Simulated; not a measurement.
Reactions of C2H8OSSi, SMILES `CSC[SiH2]O`.

Computed with an electronic-structure code on PBE0-D4/def2-TZVP structures; ΔE is electronic, products minus reactants. CCSD(T)/CBS is the MP2 limit (def2-TZVPP, def2-QZVPP) plus CCSD(T) − MP2 in def2-TZVPP, frozen cores. This one scheme is used for every species. DFT in def2-TZVPP. B3LYP here is the variant with VWN-RPA as its local correlation; programs differ in this. For Br outer-core shells are correlated without core-valence functions, which leaves a few kJ/mol of doubt a bond. Scalar relativity is left out up to krypton. One conformer a species, not always the lowest.

```json
{"reaction": "`CSC[SiH2]O` + H₂ → `C[SiH2]O` + CH₃SH", "PBE0-D4 (kJ/mol)": "-62", "B3LYP-D4 (kJ/mol)": "-63"}
{"reaction": "`CSC[SiH2]O` → `C[SiH](S)CO`", "PBE0-D4 (kJ/mol)": "28", "B3LYP-D4 (kJ/mol)": "35"}
{"reaction": "`CSC[SiH2]O` → `OCSC[SiH3]`", "PBE0-D4 (kJ/mol)": "164", "B3LYP-D4 (kJ/mol)": "168"}
{"reaction": "`CSC[SiH2]O` → `CSC` + `O[SiH]`", "PBE0-D4 (kJ/mol)": "198", "B3LYP-D4 (kJ/mol)": "181"}
{"reaction": "`CSC[SiH2]O` → `CO[SiH2]SC`", "PBE0-D4 (kJ/mol)": "-16", "B3LYP-D4 (kJ/mol)": "-21"}
{"reaction": "`CSC[SiH2]O` → `CSC(O)[SiH3]`", "PBE0-D4 (kJ/mol)": "188", "B3LYP-D4 (kJ/mol)": "191"}
{"reaction": "`CSC[SiH2]O` + `N[SiH2][SiH2]F` → `O[SiH2][SiH2][SiH2]F` + `CSCN`", "PBE0-D4 (kJ/mol)": "92", "B3LYP-D4 (kJ/mol)": "102"}
{"reaction": "`CSC[SiH2]O` + NH₃ → `CSCN` + `O[SiH3]`", "PBE0-D4 (kJ/mol)": "72", "B3LYP-D4 (kJ/mol)": "69"}
{"reaction": "`CSC[SiH2]O` + `FBBr` → `O[SiH2]B(F)Br` + `CSC`", "PBE0-D4 (kJ/mol)": "21", "B3LYP-D4 (kJ/mol)": "24"}
{"reaction": "`CSC[SiH2]O` + `CB(O)O` → `COB(C)O` + `O[SiH2]CS`", "PBE0-D4 (kJ/mol)": "40", "B3LYP-D4 (kJ/mol)": "35"}
```

(1) Give the CCSD(T)/CBS values in the same order. (Estimate.)

Largest T1 diagnostic: 0.016, for `O[SiH]`.

Results:

(1) The calculation gave: -62, 39, 174, 189, -13, 196, 108, 75, 27, 40 kJ/mol.

Wall times of runs on species here (2 to 13 atoms): PBE0-D4/def2-TZVPP single point (20 runs), 0.05 to 12 s each on 2 to 4 threads, plus one NVIDIA H100 GPU for one of the runs; PBE0-D4/def2-TZVP vibrational analysis (17 runs), 0.15 s to 3.4 min each on 2 to 4 threads, plus one NVIDIA H100 GPU for one of the runs. They ran on various AMD EPYC, Arm Neoverse and Intel Xeon processors (where recorded). Some hosts and some GPUs were shared, so the times are rough. The program was a development build.
